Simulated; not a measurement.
Consider the isomerisation: `COC1[SiH2][SiH2]1` → `O[Si@H]1C[C@@H]1[SiH3]`.

Program: an electronic-structure code. Geometries: PBE0-D4/def2-TZVP. ΔE: electronic, gas phase. CCSD(T)/CBS adds triple-zeta CCSD(T) − MP2 to the extrapolated MP2 energy (def2 sets, frozen cores). DFT in def2-TZVPP. B3LYP here is the variant with VWN-RPA as its local correlation; programs differ in this. One conformer a species, not always the lowest.

Task: Is it downhill or uphill in electronic energy at CCSD(T)/CBS, and by how much? (Best estimate.)

Result: The calculation gave: Downhill: ΔE = -59.9 kcal/mol.

Task: What do these levels give: ωB97M-V, PBE, PBE0, B3LYP, MP2/def2-TZVPP, SCS-MP2/def2-TZVPP, CCSD/def2-TZVPP, HF/def2-QZVPP, SCS-MP2/def2-QZVPP, HF/CBS(def2), MP2/CBS(def2), CCSD/CBS(def2)? (An estimate is asked.)

Result: Computed: ωB97M-V -59.5, PBE -51.0, PBE0 -54.6, B3LYP -55.9, MP2/def2-TZVPP -63.6, SCS-MP2/def2-TZVPP -62.2, CCSD/def2-TZVPP -59.9, HF/def2-QZVPP -62.7, SCS-MP2/def2-QZVPP -63.1, HF/CBS(def2) -62.8, MP2/CBS(def2) -64.7, CCSD/CBS(def2) -61.0 kcal/mol.

Largest T1 diagnostic among the species: 0.013.

From PBE to PBE0 (25 % exact exchange), in def2-TZVPP and without D4, ΔE moves by −3.6 kcal/mol.

Wall-clock times of runs on species here (13 atoms): PBE0-D4/def2-TZVPP single point (2 runs), 3.6 to 4.8 s each; CCSD(T)/def2-TZVPP single point (2 runs), 3.6 to 4.9 min each. They ran on 4 threads of Arm Neoverse V1 or Intel Xeon 6975P-C. The hosts were shared, and the program was a development build.
